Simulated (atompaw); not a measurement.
**californium: PAW (atompaw) pseudisation with PBEsol, scalar-relativistic reference atom.**

```
Element                 : californium (Cf)
Generator               : atompaw 4.2.0.5
Type                    : PAW
Functional              : PBEsol
Relativity              : scalar-relativistic
Frozen core             : [Xe] 4f14 5d10
Valence charge          : 20
Reference configuration : 5f10 6s2 6p6 6d0 7s2 7p0
Partial waves           : 6s (bound): rc 2.25 bohr; 7s (bound): rc 2.95 bohr; 6p (bound): rc 2.60 bohr; 7p (bound, empty): rc 2.80 bohr; 6d (bound, empty): rc 2.95 bohr; 6d channel at 0.4 Ry: rc 2.95 bohr; 5f (bound): rc 1.45 bohr; 5f channel at 1.65 Ry: rc 1.45 bohr
Local potential         : troulliermartins scheme with l = 4 at 1 Ry, radius 2.60 bohr
Core correction         : smooth core density matched at 2.40 bohr
Augmentation charge     : sinc compensation charge, radius 2.35 bohr; PAW radius 2.95 bohr; waves and projectors: custom polynom2 7 10 vanderbiltortho
```

All-electron outer shells of the reference configuration (PBEsol, scalar-relativistic, ld1.x):

```
shell  level (eV)  outermost node (bohr)  outermost maximum (bohr)
   5p     -262.12                   0.37                      0.63
   5d     -126.39                   0.39                      0.71
   6s      -56.38                   0.69                      1.18
   6p      -24.19                   0.79                      1.44
   5f       -4.09                   0.38                      0.87
   7s       -4.00                   1.56                      3.29
   7p       -0.84                   2.05                      5.03
   6d       -0.78                   0.95                      2.40
```

Results:

* Cutoffs needed: over 300 Ry and over 300 Ry (the cutoffs (Ry, on a coarse ladder) from which the occupation-weighted sum of valence levels, in a spherical-Bessel basis at the reference potential, stays within 10 and 1 mRy of its value at 400 Ry)
* Ghost test: no extra level below or beside the all-electron valence levels (s, p, d, f tested) (spherical-Bessel basis up to 400 Ry, 20 bohr box)
* Lowest eigenvalue of the overlap operator: 0.35 (s channel)
* Overlap eigenvalues printed by atompaw (projector basis): 0.33, 0.452, 2.11, 3.78, 166, 3.58e+03, 1.42e+04, 1.31e+05
* Share of each valence orbital outside the PAW sphere: 6s 0 %, 7s 74 %, 6p 3 %, 7p 96 %, 6d 61 %, 5f 2 %

Generation and tests took about 9.1 s on one core of a shared server CPU.
